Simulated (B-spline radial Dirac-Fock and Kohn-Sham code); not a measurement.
**Subshell cross sections of Bh, photon energy 7950 eV**

System: the free bohrium atom, configuration [Rn] 5f14 6d5 7s2 (predicted ground configuration).

These are calculated numbers from an atomic code on a B-spline grid; the model is Dirac-Hartree-Slater photoionisation with all multipoles and Dirac-Fock thresholds. The asymmetry parameter β is from the dipole term alone. Kinetic energies are from the vacuum level. Open shells are spread statistically over j, without multiplet splitting.

The last column is dσ/dΩ = σ/(4π) · [1 − (β/2) P₂(cos θ)] at θ = 90° from the beam of unpolarised light.

| subshell | electrons | binding (eV) | kinetic (eV) | σ (kb) | β | dσ/dΩ (kb/sr) |
| --- | --- | --- | --- | --- | --- | --- |
| 3p3/2 | 4 | 6534.4 | 1415.6 | 33.4 | 1.04 | 3.35 |
| 3d3/2 | 4 | 5799.3 | 2150.7 | 45.5 | 0.94 | 4.47 |
| 3d5/2 | 6 | 5442.5 | 2507.5 | 58.3 | 1.15 | 5.98 |
| 4s | 2 | 2543.5 | 5406.5 | 2.90 | 1.46 | 0.315 |
| 4p1/2 | 2 | 2313.5 | 5636.5 | 3.79 | 1.64 | 0.425 |
| 4p3/2 | 4 | 1751.5 | 6198.5 | 9.62 | 1.59 | 1.07 |
| 4d3/2 | 4 | 1395.7 | 6554.3 | 9.25 | 1.39 | 0.992 |
| 4d5/2 | 6 | 1300.6 | 6649.4 | 11.9 | 1.37 | 1.27 |
| 4f5/2 | 6 | 831.5 | 7118.5 | 3.58 | 1.02 | 0.358 |
| 4f7/2 | 8 | 804.8 | 7145.2 | 4.27 | 0.98 | 0.422 |
| 5s | 2 | 637.7 | 7312.3 | 0.918 | 1.50 | 0.100 |
| 5p1/2 | 2 | 537.2 | 7412.8 | 1.14 | 1.71 | 0.129 |
| 5p3/2 | 4 | 385.4 | 7564.6 | 2.61 | 1.65 | 0.294 |
| 5d3/2 | 4 | 237.9 | 7712.1 | 2.12 | 1.45 | 0.230 |
| 5d5/2 | 6 | 215.5 | 7734.5 | 2.68 | 1.39 | 0.287 |
| 5f5/2 | 6 | 43.69 | 7906.3 | 0.599 | 1.02 | 0.0599 |
| 5f7/2 | 8 | 39.69 | 7910.3 | 0.701 | 0.97 | 0.0693 |
| 6s | 2 | 108.1 | 7841.9 | 0.212 | 1.52 | 0.0232 |
| 6p1/2 | 2 | 72.89 | 7877.1 | 0.230 | 1.72 | 0.0262 |
| 6p3/2 | 4 | 44.34 | 7905.7 | 0.447 | 1.67 | 0.0504 |
| 6d3/2 | 2 | 8.02 | 7942.0 | 0.0925 | 1.46 | 0.0101 |
| 6d5/2 | 3 | 6.61 | 7943.4 | 0.104 | 1.39 | 0.0111 |
| 7s | 2 | 8.71 | 7941.3 | 0.0230 | 1.52 | 0.00253 |

Branching ratios of the spin-orbit partners (statistical value in brackets): 3d 1.28 (1.50), 4p 2.54 (2.00), 4d 1.29 (1.50), 4f 1.19 (1.33), 5p 2.29 (2.00), 5d 1.26 (1.50), 5f 1.17 (1.33), 6p 1.94 (2.00), 6d 1.12 (1.50).

Run: 3.5 s of CPU time on 1 thread of Intel(R) Xeon(R) 6975P-C (shared host), peak memory 0.48 GiB.
